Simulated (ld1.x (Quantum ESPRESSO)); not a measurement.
# PBE PAW dataset for molybdenum, scalar-relativistic all-electron reference.

- Element: Mo (Z = 42)
- Generator: ld1.x (Quantum ESPRESSO) 7.5
- Type: PAW
- Functional: PBE
- Relativity: scalar-relativistic
- Frozen core: [Ar] 3d10
- Valence charge: 14
- Reference configuration: 4s2 4p6 4d5 5s1 5p0
- Partial waves: 4s (bound): rcut 1.45, rcutus 1.50 bohr; 5s (bound): rcut 1.45, rcutus 1.50 bohr; 4p (bound): rcut 2.05, rcutus 2.35 bohr; 5p (bound, empty): rcut 2.05, rcutus 2.35 bohr; 4d (bound): rcut 1.90, rcutus 2.50 bohr; 4d channel at 4.65 Ry: rcut 1.90, rcutus 2.50 bohr
- Local potential: all-electron potential smoothed inside 1.45 bohr (lloc = -1)
- Core correction: Bessel-smoothed model core inside 1.45 bohr
- Augmentation charge: PSQ, inside the norm-conserving radii

All-electron outer shells of the reference configuration (PBE, scalar-relativistic, ld1.x):

```tsv
shell	level (eV)	outermost node (bohr)	outermost maximum (bohr)
3p	-379.25	0.17	0.38
3d	-220.98	–	0.32
4s	-64.35	0.51	0.99
4p	-38.49	0.52	1.08
5s	-4.09	1.34	2.93
4d	-3.75	0.53	1.38
5p	-1.04	1.54	4.11
```

Results:

| Item | Value |
| --- | --- |
| Configuration tests | test run stopped at test 1 of 7 (negative rho) |
| Lowest eigenvalue of the overlap operator | -0.55 (p channel); it is negative, so in a basis up to 400 Ry S is not positive definite and the file is unfit for use |
| Density cutoff estimated by the generator | 169 Ry |

The ghost test of this file was not conclusive. Its overlap operator is not positive definite in a basis up to 400 Ry (lowest eigenvalue p -0.55), so the file is unfit for use: the generalised eigenproblem breaks down once the basis is large enough, and its test numbers describe a broken file.

Generation and tests took about 1.6 s on one core of a shared server CPU.
